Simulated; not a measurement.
Results of a calculation; reference values are marked as such.
Cn I, configuration [Rn] 5f14 6d10 7s2 (a chosen configuration; the ground configuration is not known). Level of theory: Dirac Kohn-Sham, PBE, spin-unpolarised, spherical densities, finite nucleus; Fermi nuclear charge, rms radius 6.07 fm (estimated from 0.836 A^(1/3) + 0.57 fm) (a radial shooting solver on a logarithmic mesh with Libxc functionals).

Unscreened Slater integrals over Kohn-Sham orbitals (cm^-1). Large and small components are both included. Empty in this configuration: 7p1/2.

integral,value
"F0(6d5/2,6d5/2)",109300
"F2(6d5/2,6d5/2)",56832
"F4(6d5/2,6d5/2)",37635
"F0(6d5/2,7s1/2)",90358
"G2(6d5/2,7s1/2)",33668
"F0(6d5/2,6d3/2)",114040
"F2(6d5/2,6d3/2)",59304
"G2(6d5/2,6d3/2)",58923
"G4(6d5/2,6d3/2)",39169
"F0(6d5/2,6p3/2)",127380
"F2(6d5/2,6p3/2)",61756
"G1(6d5/2,6p3/2)",70367
"G3(6d5/2,6p3/2)",44038
"F0(6d5/2,7p1/2)",72852
"G3(6d5/2,7p1/2)",15885
"F0(7s1/2,7s1/2)",80508
"F0(7s1/2,6d3/2)",92693
"G2(7s1/2,6d3/2)",29727
"F0(7s1/2,6p3/2)",98355
"G1(7s1/2,6p3/2)",13870
"F0(7s1/2,7p1/2)",67795
"G1(7s1/2,7p1/2)",42174
"F0(6d3/2,6d3/2)",119480
"F2(6d3/2,6d3/2)",62743
"F0(6d3/2,6p3/2)",135230
"F2(6d3/2,6p3/2)",68482
"G1(6d3/2,6p3/2)",82340
"G3(6d3/2,6p3/2)",51492
"F0(6d3/2,7p1/2)",74041
"G1(6d3/2,7p1/2)",19239
"F0(6p3/2,6p3/2)",160210
"F2(6p3/2,6p3/2)",87662
"F0(6p3/2,7p1/2)",76745
"G2(6p3/2,7p1/2)",5031.7
"F0(7p1/2,7p1/2)",59719

Cost: the run behind this needed 0.26 s on one thread (processor not recorded).
